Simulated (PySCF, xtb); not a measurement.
Ga(OH)3(OH2) (GaH5O4), SMILES O.[OH][Ga]([OH])[OH] (of its parts, which are bonded in the computed structure), neutral, multiplicity 1.

GFN2-xTB run with xtb 6.7.1 at its own geometry gives an orbital gap of 5.89 eV and a dipole moment of 2.46 D.

Geometry optimised at PBE0-D3(BJ)/def2-SVP. The structure was generated by enumeration; whether it is a known compound was not checked. Other conformers were not sampled.

Problem. What does PBE/def2-TZVP (PySCF) give? (Estimate from the structure and the level; the computed values follow.)

Solution. gap 5.36 eV (levels -6.61 and -1.25 eV), dipole 1.62 D.
